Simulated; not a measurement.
Exchange energies: the exact (Fock) value of the Kohn-Sham orbitals and density-functional approximations, in hartree. Species: Nd24+ [Kr]; Eu [Xe] 4f7 6s2; Cs [Xe] 6s1; Rn [Rn]; Pa89+ [He]. Method: non-relativistic Kohn-Sham, exchange-only LDA, spin-polarised, spherical densities, point nucleus; computed with a radial shooting solver on a logarithmic mesh with Libxc functionals. Every spin shell is full or empty, so the densities are truly spherical. Functionals are evaluated on that one density, not self-consistently.

[
 {"functional": "exact", "Nd24+": "-185.957", "Eu": "-230.132", "Cs": "-183.890", "Rn": "-387.178", "Pa89+": "-56.6179"},
 {"functional": "LDA", "Nd24+": "-176.72", "Eu": "-220.49", "Cs": "-175.29", "Rn": "-372.80", "Pa89+": "-48.567"},
 {"functional": "B88", "Nd24+": "-186.01", "Eu": "-230.60", "Cs": "-183.93", "Rn": "-387.28", "Pa89+": "-56.130"},
 {"functional": "PBEsol", "Nd24+": "-181.67", "Eu": "-225.80", "Cs": "-179.85", "Rn": "-380.29", "Pa89+": "-53.037"},
 {"functional": "RPBE", "Nd24+": "-185.53", "Eu": "-229.96", "Cs": "-183.43", "Rn": "-386.15", "Pa89+": "-56.391"},
 {"functional": "PW91", "Nd24+": "-185.91", "Eu": "-230.55", "Cs": "-183.88", "Rn": "-387.21", "Pa89+": "-55.609"},
 {"functional": "OPTX", "Nd24+": "-188.28", "Eu": "-234.02", "Cs": "-186.30", "Rn": "-394.66", "Pa89+": "-56.279"},
 {"functional": "AM05", "Nd24+": "-177.44", "Eu": "-221.08", "Cs": "-175.84", "Rn": "-373.50", "Pa89+": "-50.383"},
 {"functional": "B86b", "Nd24+": "-185.93", "Eu": "-230.49", "Cs": "-183.86", "Rn": "-387.02", "Pa89+": "-55.977"},
 {"functional": "G96", "Nd24+": "-186.66", "Eu": "-231.43", "Cs": "-184.54", "Rn": "-388.86", "Pa89+": "-56.392"},
 {"functional": "EV93", "Nd24+": "-185.51", "Eu": "-229.51", "Cs": "-183.20", "Rn": "-384.94", "Pa89+": "-58.718"},
 {"functional": "SCAN", "Nd24+": "-186.25", "Eu": "-230.64", "Cs": "-184.14", "Rn": "-387.25", "Pa89+": "-56.623"},
 {"functional": "MS2", "Nd24+": "-184.86", "Eu": "-228.99", "Cs": "-182.75", "Rn": "-384.46", "Pa89+": "-56.623"},
 {"functional": "Tao-Mo", "Nd24+": "-184.43", "Eu": "-228.55", "Cs": "-182.36", "Rn": "-383.83", "Pa89+": "-56.625"},
 {"functional": "TASK", "Nd24+": "-181.85", "Eu": "-225.55", "Cs": "-179.83", "Rn": "-380.25", "Pa89+": "-56.623"},
 {"functional": "MVS", "Nd24+": "-185.93", "Eu": "-230.48", "Cs": "-183.98", "Rn": "-387.32", "Pa89+": "-56.623"}
]

Cost: 5 timed runs behind this took 0.08 to 0.41 s of wall time each (median 0.34 s), on one thread (processor not recorded).
